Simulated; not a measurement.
Results of a calculation; reference values are marked as such.
Gd2+, 62 electrons, occupied as [Kr] 4d10 4f7 5s1.75 5p6 5d1 6s0.25 (fractional occupations, a model configuration). Level of theory: Dirac Kohn-Sham, PBE, spin-unpolarised, spherical densities, point nucleus; open shells fill j = l - 1/2 first (a radial shooting solver on a logarithmic mesh with Libxc functionals).

Unscreened Slater integrals over Kohn-Sham orbitals (cm^-1). Large and small components are both included. Empty in this configuration: 5d5/2.

integral,value
"F0(6s1/2,6s1/2)",58609
"F0(6s1/2,5d3/2)",66983
"G2(6s1/2,5d3/2)",19553
"F0(6s1/2,4f7/2)",76028
"G3(6s1/2,4f7/2)",3199.3
"F0(6s1/2,4f5/2)",76097
"G3(6s1/2,4f5/2)",3136.5
"F0(6s1/2,5d5/2)",66645
"G2(6s1/2,5d5/2)",20292
"F0(5d3/2,5d3/2)",86519
"F2(5d3/2,5d3/2)",44760
"F0(5d3/2,4f7/2)",110700
"F2(5d3/2,4f7/2)",28248
"G3(5d3/2,4f7/2)",11278
"G5(5d3/2,4f7/2)",8492.4
"F0(5d3/2,4f5/2)",110870
"F2(5d3/2,4f5/2)",27923
"G1(5d3/2,4f5/2)",13959
"G3(5d3/2,4f5/2)",10988
"F0(5d3/2,5d5/2)",85640
"F2(5d3/2,5d5/2)",44295
"G2(5d3/2,5d5/2)",44275
"G4(5d3/2,5d5/2)",29089
"F0(4f7/2,4f7/2)",237390
"F2(4f7/2,4f7/2)",111170
"F4(4f7/2,4f7/2)",69425
"F6(4f7/2,4f7/2)",49853
"F0(4f7/2,4f5/2)",238910
"F2(4f7/2,4f5/2)",111950
"F4(4f7/2,4f5/2)",69924
"G2(4f7/2,4f5/2)",111710
"G4(4f7/2,4f5/2)",69780
"G6(4f7/2,4f5/2)",50115
"F0(4f7/2,5d5/2)",108710
"F2(4f7/2,5d5/2)",27176
"F4(4f7/2,5d5/2)",13354
"G1(4f7/2,5d5/2)",13561
"G3(4f7/2,5d5/2)",10673
"G5(4f7/2,5d5/2)",8053.3
"F0(4f5/2,4f5/2)",240450
"F2(4f5/2,4f5/2)",112750
"F4(4f5/2,4f5/2)",70441
"F0(4f5/2,5d5/2)",108870
"F2(4f5/2,5d5/2)",26857
"F4(4f5/2,5d5/2)",13122
"G1(4f5/2,5d5/2)",13092
"G3(4f5/2,5d5/2)",10383
"G5(4f5/2,5d5/2)",7851.5
"F0(5d5/2,5d5/2)",84792
"F2(5d5/2,5d5/2)",43873
"F4(5d5/2,5d5/2)",28821

The calculation behind this needed 0.25 s of wall time on one thread of Arm Neoverse N1. The host was shared with other jobs, which can slow a run.
